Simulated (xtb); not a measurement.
BiF3, charge +2, singlet, geometry from GFN2-xTB of the parent state (such geometries of metal compounds can be far from the true shape) (a state made from the parent by changing its charge); GFN0-xTB run with xtb.

Input for xtb:
```
$ xtb mol.xyz --gfn 0 --chrg 2 --uhf 0 --json

# file mol.xyz
4

Bi     0.00283361    -0.00403046     0.27310711
F     -1.35263607    -1.00980650    -0.84069305
F     -0.22186672     1.68716206    -0.81262393
F      1.54837061    -0.64018572    -0.86533751
```

### Question
Predict the main parts of the log of this xtb run.

### Answer

```
   ID    Z sym.   atoms
    1   83 Bi     1
    2    9 F      2-4

           -------------------------------------------------
          |                Calculation Setup                |
           -------------------------------------------------

           -------------------------------------------------
          |                 G F N 0 - x T B                 |
           -------------------------------------------------

          ...................................................
          :                      SETUP                      :
          :.................................................:
          :  # basis functions                  16          :
          :  # atomic orbitals                  16          :
          :  # shells                            8          :
          :  # electrons                        24          :
          :  electronic temp.          300.0000000     K    :
          :  accuracy                    1.0000000          :
          :  -> integral cutoff          0.2500000E+02      :
          :  -> integral neglect         0.1000000E-07      :
          ...................................................

         :::::::::::::::::::::::::::::::::::::::::::::::::::::
         ::                     SUMMARY                     ::
         :::::::::::::::::::::::::::::::::::::::::::::::::::::
         :: total energy             -10.114378875149 Eh    ::
         :: gradient norm              0.013815983591 Eh/a0 ::
         :: HOMO-LUMO gap              0.348922077427 eV    ::
         ::.................................................::
         :: H0 energy                -13.520019202614 Eh    ::
         :: repulsion energy           0.003818265609 Eh    ::
         :: electrostat energy         3.402365363261 Eh    ::
         :: -> Gsolv                   0.000000000000 Eh    ::
         ::    -> Gsasa                0.000000000000 Eh    ::
         ::    -> Gshift               0.000000000000 Eh    ::
         :: dispersion energy         -0.000543301405 Eh    ::
         :: short-range corr.          0.000000000000 Eh    ::
         :: add. restraining           0.000000000000 Eh    ::
         :: total charge               2.000000000000 e     ::
         :::::::::::::::::::::::::::::::::::::::::::::::::::::

           -------------------------------------------------
          |                Property Printout                |
           -------------------------------------------------

    * Orbital Energies and Occupations

         #    Occupation            Energy/Eh            Energy/eV
      -------------------------------------------------------------
         1        2.0000           -0.8483101             -23.0837
         2        2.0000           -0.8106922             -22.0601
         3        2.0000           -0.8106922             -22.0601
         4        2.0000           -0.6954120             -18.9231
         5        2.0000           -0.4573005             -12.4438
         6        2.0000           -0.4573005             -12.4438
         7        2.0000           -0.4534782             -12.3398
         8        1.9993           -0.4456204             -12.1259
         9        1.9993           -0.4456204             -12.1259
        10        1.9990           -0.4452878             -12.1169
        11        1.9988           -0.4451456             -12.1130
        12        1.9988           -0.4451456             -12.1130 (HOMO)
        13        0.0047           -0.4323229             -11.7641 (LUMO)
        14                         -0.1296035              -3.5267
        15                         -0.1296035              -3.5267
        16                         -0.1183269              -3.2198
      -------------------------------------------------------------
                  HL-Gap            0.0128227 Eh            0.3489 eV
             Fermi-level            0.0000000 Eh            0.0000 eV

     #   Z          covCN         q      C6AA      α(0)
     1  83 Bi       2.149     1.486   492.456    42.993
     2   9 F        0.716     0.171     8.083     3.276
     3   9 F        0.716     0.171     8.083     3.276
     4   9 F        0.716     0.171     8.083     3.276

 Mol. C6AA /au·bohr⁶  :        908.516321
 Mol. C8AA /au·bohr⁸  :      85868.461125
 Mol. α(0) /au        :         52.820038

Wiberg/Mayer (AO) data.
largest (>0.10) Wiberg bond orders for each atom

 ---------------------------------------------------------------------------
     #   Z sym  total        # sym  WBO       # sym  WBO       # sym  WBO
 ---------------------------------------------------------------------------
     1  83 Bi   1.820 --     3 F    0.607     4 F    0.607     2 F    0.607
     2   9 F    1.372 --     1 Bi   0.607     3 F    0.382     4 F    0.382
     3   9 F    1.372 --     1 Bi   0.607     4 F    0.382     2 F    0.382
     4   9 F    1.372 --     1 Bi   0.607     3 F    0.382     2 F    0.382
 ---------------------------------------------------------------------------

Topologies differ in total number of bonds
Writing topology from bond orders to xtbtopo.mol

 dipole moment from electron density (au)
     X       Y       Z
   0.0158  -0.0225   1.5276  total (Debye):    3.883

           -------------------------------------------------
          | TOTAL ENERGY              -10.114378875149 Eh   |
          | GRADIENT NORM               0.013815983591 Eh/α |
          | HOMO-LUMO GAP               0.348922077427 eV   |
           -------------------------------------------------

normal termination of xtb
```
